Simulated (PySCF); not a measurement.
C₂H₂BF₂N, SMILES FB1C=N[C@H]1F. Atoms are numbered in the order given.

```xyz
8

F      1.9405    -0.0800     0.0038
B      0.7230     0.2821     0.3541
C     -0.1253     1.5467     0.0918
N     -1.1102     0.7733    -0.2755
C     -0.6580    -0.5031     0.3715
F     -0.8046    -1.5937    -0.4314
H     -0.1328     2.6314    -0.0704
H     -1.2346    -0.6527     1.2978
```

Coordinates come from a r2SCAN-D4/def2-SVP optimisation. The structure was generated by enumeration; whether it is a known compound was not checked.

Two levels are set side by side: PBE/pcSseg-1 (PySCF) and PBE0/pcSseg-1 (PySCF). GIAO shifts against BF3 (¹¹B), CFCl3 (¹⁹F), NH3 (¹⁵N), TMS (¹H), TMS (¹³C) at the same level; non-relativistic, no solvent, atoms listed together averaged. Differences are taken from unrounded values.

```
quantity              PBE0
------------------  ------
δ(¹⁹F) of F1 (ppm)  -118.4
δ(¹¹B) of B2 (ppm)     9.7
δ(¹³C) of C3 (ppm)   206.4
δ(¹⁵N) of N4 (ppm)   528.3
δ(¹³C) of C5 (ppm)   114.9
δ(¹⁹F) of F6 (ppm)  -169.5
δ(¹H) of H7 (ppm)     9.82
δ(¹H) of H8 (ppm)     6.27
```

### Question
What does PBE give, and how far is it from PBE0? (Estimate from the structure and the level; the computed values follow.)

### Answer

| quantity | PBE | PBE minus PBE0 |
|---|---|---|
| δ(¹⁹F) of F1 (ppm) | -133.6 | -15.2 |
| δ(¹¹B) of B2 (ppm) | 8.0 | -1.7 |
| δ(¹³C) of C3 (ppm) | 201.3 | -5.2 |
| δ(¹⁵N) of N4 (ppm) | 511.2 | -17.1 |
| δ(¹³C) of C5 (ppm) | 119.1 | 4.2 |
| δ(¹⁹F) of F6 (ppm) | -180.4 | -10.9 |
| δ(¹H) of H7 (ppm) | 9.48 | -0.33 |
| δ(¹H) of H8 (ppm) | 6.40 | 0.14 |

Rough cost on one machine, each run with all the roots and properties that it gave: PBE0 against PBE within a factor of 2.
